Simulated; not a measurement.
I2+, 51 electrons, occupied as [Kr] 4d10 5s2 5p3.

All-electron calculation, Dirac Kohn-Sham, PBE, spin-unpolarised, spherical densities, finite nucleus; open shells fill j = l - 1/2 first; Fermi nuclear charge, rms radius 4.75 fm. Program: a radial shooting solver on a logarithmic mesh with Libxc functionals.

Energy parts (hartree):
part                        energy
total                  -7117.69757
kinetic                 7544.07212
electron-nucleus      -17261.10465
Hartree                 2780.31060
exchange-correlation    -180.97563

Orbitals (lengths in bohr, moments of r in powers of bohr; r(max) is where P^2 peaks; r(90%) holds 90 % of the orbital's charge):
| orbital | occ. | eigenvalue (hartree) | r(max) | r(90%) | <1/r> | <r^2> |
|---|---|---|---|---|---|---|
| 1s1/2 | 2 | -1211.939 | 0.01754 | 0.0490 | 56.84 | 0.001005 |
| 2s1/2 | 2 | -187.8165 | 0.09925 | 0.181 | 13.26 | 0.01613 |
| 2p1/2 | 2 | -176.2685 | 0.07613 | 0.162 | 13.25 | 0.01193 |
| 2p3/2 | 4 | -165.2902 | 0.08093 | 0.169 | 12.22 | 0.01322 |
| 3s1/2 | 2 | -38.50130 | 0.2858 | 0.462 | 4.730 | 0.1127 |
| 3p1/2 | 2 | -33.72581 | 0.2723 | 0.457 | 4.641 | 0.1074 |
| 3p3/2 | 4 | -31.65978 | 0.2829 | 0.473 | 4.387 | 0.1155 |
| 3d3/2 | 4 | -23.24547 | 0.2300 | 0.450 | 4.241 | 0.09722 |
| 3d5/2 | 6 | -22.81104 | 0.2330 | 0.455 | 4.176 | 0.09956 |
| 4s1/2 | 2 | -7.36804 | 0.6809 | 1.07 | 1.901 | 0.6185 |
| 4p1/2 | 2 | -5.70126 | 0.6988 | 1.13 | 1.791 | 0.6802 |
| 4p3/2 | 4 | -5.29877 | 0.7230 | 1.17 | 1.708 | 0.7304 |
| 4d3/2 | 4 | -2.61873 | 0.7732 | 1.39 | 1.457 | 0.9735 |
| 4d5/2 | 6 | -2.55552 | 0.7817 | 1.41 | 1.436 | 0.9977 |
| 5s1/2 | 2 | -1.31541 | 1.675 | 2.71 | 0.6960 | 3.964 |
| 5p1/2 | 2 | -0.92639 | 1.886 | 3.15 | 0.5989 | 5.265 |
| 5p3/2 | 1 | -0.87917 | 1.958 | 3.27 | 0.5745 | 5.660 |

The highest occupied level is 5p3/2 at -23.924 eV. Summed over all electrons, <r^2> = 41.52 bohr^2, which gives a Langevin (diamagnetic) susceptibility term of -32.9 x 10^-6 cm^3/mol.

Time and hardware: the calculation behind this took 0.16 s of wall time on one thread of Arm Neoverse N1. The host was shared, so the time is rough.
